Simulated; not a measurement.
Results of a calculation; reference values are marked as such.
Effect of the nuclear size on the radium ion Ra+, [Rn] 7s1. Code: a radial shooting solver on a logarithmic mesh with Libxc functionals. Model: Dirac Kohn-Sham, LDA (Slater exchange, Perdew-Wang correlation), spin-unpolarised, spherical densities, finite nucleus; Fermi nuclear charge, rms radius 5.7211 fm. The rms radius is varied about that value; shifts are against it.

[
 {"rms radius (fm)": "4.6112", "total energy shift (eV)": "-87.4", "density at nucleus (e/bohr^3)": "4.929e+06", "1s1/2 shift (meV)": "-34300", "2s1/2 shift (meV)": "-5530", "6s1/2 shift (meV)": "-13.2", "6p1/2 shift (meV)": "1.16", "7s1/2 shift (meV)": "-1.47", "7p1/2 (empty) shift (meV)": "0.455"},
 {"rms radius (fm)": "5.4522", "total energy shift (eV)": "-22.0", "density at nucleus (e/bohr^3)": "4.525e+06", "1s1/2 shift (meV)": "-8640", "2s1/2 shift (meV)": "-1390", "6s1/2 shift (meV)": "-3.31", "6p1/2 shift (meV)": "0.291", "7s1/2 shift (meV)": "-0.369", "7p1/2 (empty) shift (meV)": "0.115"},
 {"rms radius (fm)": "5.7211", "total energy shift (eV)": "0", "density at nucleus (e/bohr^3)": "4.415e+06", "1s1/2 shift (meV)": "0.000", "2s1/2 shift (meV)": "0.000", "6s1/2 shift (meV)": "0.000", "6p1/2 shift (meV)": "0.000", "7s1/2 shift (meV)": "0.000", "7p1/2 (empty) shift (meV)": "0.000"},
 {"rms radius (fm)": "5.9385", "total energy shift (eV)": "18.2", "density at nucleus (e/bohr^3)": "4.332e+06", "1s1/2 shift (meV)": "7130", "2s1/2 shift (meV)": "1150", "6s1/2 shift (meV)": "2.73", "6p1/2 shift (meV)": "-0.240", "7s1/2 shift (meV)": "0.305", "7p1/2 (empty) shift (meV)": "-0.095"},
 {"rms radius (fm)": "6.482", "total energy shift (eV)": "65.1", "density at nucleus (e/bohr^3)": "4.142e+06", "1s1/2 shift (meV)": "25500", "2s1/2 shift (meV)": "4120", "6s1/2 shift (meV)": "9.78", "6p1/2 shift (meV)": "-0.858", "7s1/2 shift (meV)": "1.09", "7p1/2 (empty) shift (meV)": "-0.338"}
]

Slopes of the eigenvalues against <r^2> in GHz/fm^2, as finite differences over the two radii next to the reference (eigenvalue slopes, not the field-shift constants of lines): 1s1/2 688000, 2s1/2 111000, 6s1/2 264, 6p1/2 -23.2, 7s1/2 29.4, 7p1/2 (empty) -9.13.

Run times: 5 timed runs behind this needed 0.25 s of wall time each, on one thread (processor not recorded).
